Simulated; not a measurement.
Reactions of C3H7NTe, SMILES `CC=NC[TeH]`.

Computed with an electronic-structure code on PBE0-D4/def2-TZVP structures; ΔE is electronic, products minus reactants. CCSD(T)/CBS is the MP2 limit (def2-TZVPP, def2-QZVPP) plus CCSD(T) − MP2 in def2-TZVPP, frozen cores. This one scheme is used for every species. Double bonds are as drawn, so ΔE can hold a change between cis and trans. Functionals use def2-TZVPP. def2 core potentials past Kr. For As, Mg, Te outer-core shells are correlated without core-valence functions, which leaves a few kJ/mol of doubt a bond. Scalar relativity is left out up to krypton. One conformer a species, not always the lowest.

| reaction | CCSD(T)/CBS(def2) (eV) |
| --- | --- |
| `C/C=N\C[TeH]` + `N[AsH2]` → `N[AsH][TeH]` + `C/C=N/C` | -1.11 |
| `C/C=N\C[TeH]` + `S[SiH](Cl)Cl` → `CS[SiH](Cl)Cl` + `C=NC[TeH]` | ? |
| `C/C=N\C[TeH]` + `C#CS` → `SC#C[TeH]` + `C/C=N/C` | ? |
| `C/C=N\C[TeH]` + PH₃ → `P[TeH]` + `C/C=N/C` | ? |
| `C/C=N\C[TeH]` + `[SH][Mg][SH]` → `C[S][Mg][SH]` + `C=NC[TeH]` | 0.46 |
| `C/C=N\C[TeH]` + `NC[SiH2]F` → `NC([TeH])[SiH2]F` + `C/C=N/C` | -0.29 |
| `C/C=N\C[TeH]` + NH₃ → `NC[TeH]` + `CC=N` | 0.25 |
| `C/C=N\C[TeH]` + `C#CC` → `C#CC[TeH]` + `C/C=N/C` | -0.01 |
| `C/C=N\C[TeH]` + `CC[SiH3]` → `CC([SiH3])[TeH]` + `C/C=N/C` | -0.16 |

Task: Fill in the missing values. (Best estimate.)

Result: The calculation gave: `C/C=N\C[TeH]` + `S[SiH](Cl)Cl` → `CS[SiH](Cl)Cl` + `C=NC[TeH]`: +0.19 eV; `C/C=N\C[TeH]` + `C#CS` → `SC#C[TeH]` + `C/C=N/C`: -0.24 eV; `C/C=N\C[TeH]` + PH₃ → `P[TeH]` + `C/C=N/C`: -0.75 eV.

Largest T1 diagnostic: 0.013, for `SC#C[TeH]`.

Wall times of runs on species here (4 to 12 atoms): PBE0-D4/def2-TZVPP single point (22 runs), 0.46 to 21 s each; PBE0-D4/def2-TZVP vibrational analysis (17 runs), 7.5 s to 8.4 min each. They ran on 2 to 4 threads of various AMD EPYC, Arm Neoverse and Intel Xeon processors (where recorded). Some hosts were shared, and the program was a development build.
